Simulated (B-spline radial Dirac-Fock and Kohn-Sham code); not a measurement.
The computed values come from a B-spline atomic structure program: multi-electron Dirac-Fock with separately optimised hole states, Breit and Lamb-shift corrections added in first order. Free atoms and ions in their tabulated ground configurations, energies from the vacuum level.

Q: Order these levels by binding energy, lowest first.
A. Os⁶⁺ 3d5/2
B. Tl⁺ 3s
C. Bi⁷⁺ 3p1/2
D. Ag⁵⁺ 2p1/2
E. Hs⁷⁺ 4s
F. Rn 3p3/2

A: A (2057.4 eV), E (2732.1 eV), F (3543.2 eV), D (3618.4 eV), B (3727.2 eV), C (3810.9 eV).
